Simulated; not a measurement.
One change: `CCOCN` becomes `CBOCN`.

PBE0-D4/def2-TZVP geometries, multiplicity 1. Each molecule was computed in one conformer, which needn't be the lowest.

| property | `CCOCN` |
| --- | --- |
| LUMO energy (PBE0/def2-TZVPP) / eV | 1.25 |
| HOMO energy (PBE/def2-TZVPP) / eV | -5.78 |
| HOMO energy (ωB97M-V/def2-TZVPP) / eV | -9.81 |
| size of the dipole moment (B3LYP/def2-TZVPP) / D | 0.83 |
| LUMO energy (PBE/def2-TZVPP) / eV | 0.43 |
| size of the dipole moment (ωB97M-V/def2-TZVPP) / D | 0.85 |

(1) Give the same properties after the change, and the shifts. (Best estimate.)

Answers

(1) Computed: 
| property | `CBOCN` | shift |
| --- | --- | --- |
| LUMO energy (PBE0/def2-TZVPP) / eV | 0.35 | -0.90 |
| HOMO energy (PBE/def2-TZVPP) / eV | -5.92 | -0.14 |
| HOMO energy (ωB97M-V/def2-TZVPP) / eV | -9.85 | -0.04 |
| size of the dipole moment (B3LYP/def2-TZVPP) / D | 2.13 | 1.30 |
| LUMO energy (PBE/def2-TZVPP) / eV | -0.66 | -1.09 |
| size of the dipole moment (ωB97M-V/def2-TZVPP) / D | 2.15 | 1.30 |

Dipoles are sizes alone; their direction can turn.

B3LYP here is the variant with VWN-RPA as its local correlation; programs differ in this.

Positive LUMOs are unbound, so they and the gaps depend on the basis.

Wall-clock times of runs on species here (13 to 14 atoms): PBE0-D4/def2-TZVPP single point (2 runs), 2 to 3.2 s each; wB97M-V/def2-TZVPP single point (2 runs), 8.5 to 12 s each; PBE0-D4/def2-TZVP relaxation (2 runs), 19 to 88 s each. They ran on 4 threads of Arm Neoverse V1 or Arm Neoverse V2. The hosts were shared, and the program was a development build.
